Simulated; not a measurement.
C3H10SSn⁺, that is Sn(SH)Me3 with one electron fewer. Charge 1, multiplicity 2. Geometry PBE-D4/def2-SVP, that of the neutral singlet; atoms count from 1.

```xyz
15

Sn    0.237   -0.094    0.008
S     2.680   -0.421    0.082
H     2.938    0.917    0.114
C    -0.403    0.879    1.843
H    -1.509    0.929    1.875
H     0.006    1.907    1.893
H    -0.035    0.302    2.712
C    -0.558   -2.104   -0.150
H    -1.660   -2.064   -0.259
H    -0.307   -2.682    0.760
H    -0.125   -2.612   -1.032
C    -0.253    1.106   -1.736
H     0.178    0.636   -2.640
H     0.164    2.126   -1.626
H    -1.353    1.176   -1.846
```

In the def2 sets Sn takes a core potential; there is no spin–orbit coupling.

Problem. Estimate the Mulliken populations from the PBE0/def2-TZVP orbitals of the program.

Solution. 
| atom | charge (e) | spin (α − β) |
| --- | --- | --- |
| Sn1 | 0.76 | -0.05 |
| S2 | 0.02 | 0.77 |
| H3 | 0.24 | -0.02 |
| C4 | -0.55 | 0.16 |
| H5 | 0.20 | 0.00 |
| H6 | 0.18 | 0.00 |
| H7 | 0.19 | 0.00 |
| C8 | -0.59 | -0.01 |
| H9 | 0.18 | 0.00 |
| H10 | 0.18 | 0.00 |
| H11 | 0.18 | 0.00 |
| C12 | -0.55 | 0.15 |
| H13 | 0.19 | 0.00 |
| H14 | 0.18 | 0.00 |
| H15 | 0.20 | 0.00 |
Mulliken values depend strongly on the basis.

Problem. Where does the spin sit?

Solution. Summed by element: Sn -0.05, S 0.77, H -0.02, C 0.30, of 1 unpaired in all. Largest on single atoms: S2 0.77, C4 0.16, C12 0.15.

Problem. And the Mayer bond orders between heavy atoms (over 0.3)?

Solution. Sn1–S2 0.85 (2.47 Å); Sn1–C4 0.86 (2.17 Å); Sn1–C8 0.97 (2.17 Å); Sn1–C12 0.87 (2.17 Å).
